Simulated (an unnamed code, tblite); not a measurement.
Forces on cis-Co(H2O)2(tfac)2 (C₁₀H₁₂CoF₆O₆) at its PBE-D4/def2-SVP geometry. Charge 0, multiplicity 4.

The xTB rows come from tblite. Single mean-field runs in def2-TZVP are fitted with def2-universal-jkfit.

GFN2-xTB (tblite), largest force 1.38 eV/Å:

```xyz
35
positions Å, forces eV/Å
Co    0.415    0.369    1.324   -0.079   -0.029   -0.138
O     2.277    0.045    2.435    0.794   -0.064   -0.813
H     2.661    0.824    1.969   -0.195   -0.388    0.611
H     2.617   -0.708    1.909   -0.184    0.301    0.511
O    -0.606    1.444    2.942   -1.077   -0.219   -0.177
H    -1.052    0.606    3.206    0.415    0.610    0.125
H    -1.295    1.888    2.406    0.452   -0.063    0.399
O     1.096   -0.955   -0.048   -0.633   -1.132   -0.282
C     0.354   -1.883   -0.516    0.112    0.568    0.359
C     0.714   -2.410   -1.886   -0.101   -0.054   -0.442
C    -0.795   -2.413    0.140   -0.025   -0.265    0.237
C    -1.252   -1.984    1.392    0.745    0.350   -0.326
C    -2.454   -2.697    2.036   -0.034    0.116   -0.243
F    -2.064   -3.358    3.149   -0.342    0.177   -0.422
F    -3.044   -3.590    1.211    0.096    0.310    0.536
F    -3.388   -1.792    2.403    0.217   -0.514   -0.028
O    -0.771   -1.051    2.121   -0.242   -0.902   -0.520
H     1.800   -2.297   -2.063   -0.609   -0.075    0.124
H     0.181   -1.789   -2.638    0.295   -0.374    0.424
H     0.405   -3.461   -2.036    0.197    0.639    0.191
H    -1.345   -3.223   -0.353    0.351    0.490    0.240
O     1.647    1.791    0.571   -0.266    0.637   -1.198
C     1.555    2.248   -0.619   -0.279   -0.330    0.624
C     2.765    2.976   -1.155    0.429    0.102   -0.212
C     0.405    2.101   -1.442   -0.287    0.136   -0.045
C    -0.786    1.479   -1.031    0.631    0.041    0.378
C    -1.906    1.287   -2.071    0.176   -0.089    0.014
F    -1.952   -0.023   -2.434   -0.151    0.573   -0.060
F    -1.720    2.012   -3.198   -0.280   -0.398    0.394
F    -3.108    1.612   -1.561    0.394   -0.151   -0.380
O    -1.070    0.981    0.108    0.187    0.610   -0.688
H     3.625    2.276   -1.193   -0.511    0.394   -0.003
H     3.047    3.790   -0.456   -0.228   -0.478   -0.396
H     2.602    3.400   -2.163    0.024   -0.283    0.618
H     0.441    2.506   -2.460    0.008   -0.246    0.588
```

PBE-D4/def2-TZVP (unnamed code), largest force 0.38 eV/Å:

```
Co -0.052 -0.060 -0.215
O 0.219 -0.025 -0.151
H -0.026 -0.048 0.160
H -0.053 0.016 0.163
O -0.268 -0.019 0.007
H 0.106 0.122 0.078
H 0.129 0.051 0.089
O -0.064 -0.149 -0.058
C -0.143 -0.076 0.045
C 0.047 -0.033 -0.150
C -0.044 -0.016 0.077
C 0.245 -0.046 -0.291
C 0.180 0.127 -0.156
F 0.026 -0.122 0.174
F -0.105 -0.108 -0.052
F -0.173 0.081 0.059
O -0.021 -0.145 -0.083
H -0.286 -0.047 0.047
H 0.146 -0.170 0.170
H 0.079 0.276 0.060
H 0.179 0.237 0.126
O -0.048 0.102 -0.146
C -0.135 0.017 -0.107
C 0.180 0.085 -0.026
C -0.049 -0.020 -0.018
C 0.318 0.105 0.037
C 0.165 0.062 0.163
F -0.048 -0.132 -0.088
F -0.029 0.069 -0.150
F -0.191 0.050 0.025
O 0.012 0.087 -0.172
H -0.238 0.177 -0.004
H -0.094 -0.209 -0.191
H 0.024 -0.122 0.273
H 0.013 -0.116 0.302
```

r2SCAN-D4/def2-TZVP (unnamed code), largest force 0.79 eV/Å:

```
Co 0.006 -0.035 -0.071
O 0.372 0.044 -0.643
H -0.171 -0.390 0.371
H -0.187 0.319 0.374
O -0.643 -0.284 -0.221
H 0.280 0.485 -0.019
H 0.400 -0.129 0.308
O -0.431 -0.530 -0.230
C 0.064 0.237 0.182
C 0.076 -0.083 -0.212
C -0.147 -0.061 0.151
C 0.445 0.193 -0.213
C -0.010 0.014 -0.043
F -0.166 0.160 -0.291
F 0.126 0.264 0.321
F 0.218 -0.322 -0.080
O -0.258 -0.547 -0.389
H -0.520 -0.058 0.100
H 0.246 -0.286 0.342
H 0.132 0.503 0.097
H 0.294 0.422 0.230
O -0.121 0.281 -0.689
C -0.137 -0.141 0.260
C 0.238 0.140 -0.073
C -0.138 -0.035 -0.088
C 0.344 -0.035 0.368
C -0.041 0.037 0.002
F -0.041 0.418 0.062
F -0.131 -0.253 0.310
F 0.322 -0.104 -0.216
O 0.124 0.296 -0.718
H -0.433 0.308 0.020
H -0.168 -0.395 -0.319
H 0.051 -0.219 0.493
H 0.003 -0.214 0.524
```

Wall-clock times with 35 atoms in the input: PBE-D4/def2-TZVP single point in the unnamed code, 10 s on one NVIDIA H100 GPU, with 2 threads; r2SCAN-D4/def2-TZVP single point in the unnamed code, 14 s on one NVIDIA H100 GPU, with 2 threads. They ran on 2 threads of AMD EPYC 7R13, plus one NVIDIA H100 GPU. The times give a sense of scale, and aren't a controlled comparison. The hosts and some GPUs were shared, so the times are rough. The unnamed code was a development build.
